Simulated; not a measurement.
One group Y is varied and pulled off as a radical: adamantane-like cage (HGe)3(YGe)O6. Isolated molecules, 0 K electronic values unless said otherwise. Each species was relaxed from one start; no search for lower structures was made at this level. Strings in code marks are SMILES.

The numbers are results of PBE-D3(BJ)/def2-SVP // PBE0-D3(BJ)/def2-SVP, not measurements.

```
species                                                     LUMO (eV)  HOMO–LUMO gap (eV)
----------------------------------------------------------  ---------  ------------------
Y = isopropyl (adamantane-like cage (HGe)3(isopropylGe)O6)      -0.96                5.90
Y = n-butyl (adamantane-like cage (HGe)3(n-butylGe)O6)          -0.94                5.92
Y = benzyl (adamantane-like cage (HGe)3(benzylGe)O6)            -1.35                4.68
Y = phenyl                                                      -1.84                4.84
Y = cyclopentyl                                                 -0.93                5.91
Y = but-3-enyl                                                  -1.11                5.33
```
